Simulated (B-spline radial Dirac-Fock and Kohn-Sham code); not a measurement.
Energy-loss ionisation edge O6 of Ts

System: the free tennessine atom in the configuration [Rn] 5f14 6d10 7s2 7p5 (predicted ground configuration). These are calculated numbers from a B-spline atomic structure program; the model is the first Born approximation with generalised oscillator strengths from a Dirac-Hartree-Slater potential (longitudinal and transverse terms; continuum final states only, so no white lines or fine structure). The edge is taken at 156.8 eV (orbital energy of the model).

Generalised oscillator strength df/dE of the whole subshell in 10⁻³ per eV, against momentum transfer:

```
q (1/a₀)  6 eV above  15 eV above  30 eV above  40 eV above
  0.0400        3.26         3.60         27.2          151
  0.0695        3.26         3.62         27.2          151
   0.121        3.28         3.66         27.2          150
   0.210        3.35         3.79         27.1          150
   0.365        3.53         4.14         26.8          147
   0.634        4.01         5.11         25.9          140
    1.10        4.90         7.16         23.3          120
    1.91        4.99         8.61         17.0         78.5
    3.33        2.00         4.07         6.27         25.6
    5.78       0.549        0.775         1.04         3.13
    10.0      0.0442       0.0729        0.108        0.392
    17.5     0.00218      0.00436      0.00570       0.0176
    30.3    0.000152     0.000231     0.000228     0.000286
```

As q goes to zero the values tend to the optical oscillator strength. At 40 eV above the edge the largest value on this grid is at q = 0.0400 per a₀; a free electron at rest would take up the loss of 197 eV at q = 3.80 per a₀, where the Bethe ridge forms once the loss is well above the edge energy.
